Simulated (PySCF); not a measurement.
Bonds: Si1-O3, Si1-O11, Si1-O19, O3-C4, C4-C5, O11-C12, C12-C13, O19-C20, C20-C21. Si1 carries H2; C4 carries H6, H7; C5 carries H8, H9, H10; C12 carries H14, H15; C13 carries H16, H17, H18; C20 carries H22, H23; C21 carries H24, H25, H26.

- NMR shieldings at B3LYP/pcSseg-1/GIAO
- PBE0-D3(BJ)/def2-SVP structure
- run in PySCF
- one averaged value for each set of equivalent atoms, isolated molecule, a single conformation, non-relativistic Hamiltonian

Shifts are taken against calculated references (same method and geometry level): 13C (σ = 179.24 ppm) and 1H (σ = 31.38 ppm) and 29Si (σ = 337.86 ppm) against TMS; 17O (σ = 334.04 ppm) against H2O.

```tsv
atoms	nucleus	count	δ (ppm)
C4/C12/C20	13C	3	?
H2	1H	1	4.52
H8/H9/H10/H16/H17/H18/H24/H25/H26	1H	9	1.25
H6/H7/H14/H15/H22/H23	1H	6	3.80
Si1	29Si	1	-65.8
C5/C13/C21	13C	3	?
O3/O11/O19	17O	3	71.6
```

Question: Fill in the missing shifts.

Answer: 
- C4/C12/C20: 60.5 ppm, carbon bonded to C, O, 2 H
- C5/C13/C21: 20.3 ppm, carbon bonded to C, 3 H

Shifts are as computed. Against solution values, carbons near 30 ppm lie about +2 ppm off and those near 130 ppm about +6 ppm. Of 1211 compounds with measured shifts, 218 miss one by over three times the rms of a fit or turn the order of signals round; such compounds aren't used in these exercises. Experimental scales use liquid or dissolved standards, which lie at an offset from isolated H2O (liquid H2O: subtract about 36 ppm).

The B3LYP/pcSseg-1 NMR shielding run behind this (26 atoms in its input) took 19 s of wall time on 2 threads of AMD EPYC 9R45, with a peak memory of 2.2 GiB. The host was shared with other jobs, which can slow a run.
